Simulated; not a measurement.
Reactions of CH₆FNSi (`CN[SiH2]F`).

Isolated molecules relaxed with PBE0-D4/def2-TZVP; ΔE leaves out vibrations. CBS: MP2 limit from def2 TZ/QZ plus the TZ coupled-cluster correction, frozen cores. This one scheme is used for every species, atoms too. Open shells (•) are unrestricted, without spin–orbit coupling. def2 core potentials past Kr. Bonds to Ga, Ge, Sn are less sure, by a few kJ/mol each and by 10 to 20 or more in all where they break to atoms, as the def2 sets lack core-valence functions. Scalar relativity is left out up to krypton. One conformer a species, not always the lowest.

Question: Order these by ΔE at CCSD(T)/CBS, lowest first. (Best estimate.)
A. `CN[SiH2]F` + `[CH3][SnH2][SiH2]N` → `CN[SiH2][SiH2]N` + `[CH3][SnH2][F]`
B. `CN[SiH2]F` + H• → `C[N][SiH2]F`• + H₂
C. `CN[SiH2]F` → `FCN[SiH3]`
D. `CN[SiH2]F` + `O[SiH]([SiH3])[GaH2]` → `CN[SiH2][GaH2]` + `O[SiH](F)[SiH3]`
E. `CN[SiH2]F` + `[OH]`• → `C[N][SiH2]F`• + H₂O
F. `CN[SiH2]F` + `[SH][Ge][Cl]` → `C[S][Ge][Cl]` + `N[SiH2]F`
G. `CN[SiH2]F` + `[SiH3][GeH]1[CH2][O]1` → `CN[SiH2][SiH3]` + `[F][GeH]1[CH2][O]1`
H. `CN[SiH2]F` → `[CH2]` (triplet) + `N[SiH2]F`

Answer: E (-10.5 kcal/mol), F (-7.9 kcal/mol), D (+2.6 kcal/mol), B (+6.0 kcal/mol), A (+29.9 kcal/mol), G (+34.2 kcal/mol), C (+49.6 kcal/mol), H (+94.5 kcal/mol).

Largest T1 diagnostic: 0.015, for `C[N][SiH2]F`•.

Wall times of runs on species here: PBE0-D4/def2-TZVP vibrational analysis (16 runs), 0.15 s to 5 min each. They ran on 2 to 4 threads of various AMD EPYC and Arm Neoverse processors (where recorded), plus one NVIDIA H100 GPU for one of the runs. Some shared hosts and GPUs; development build.
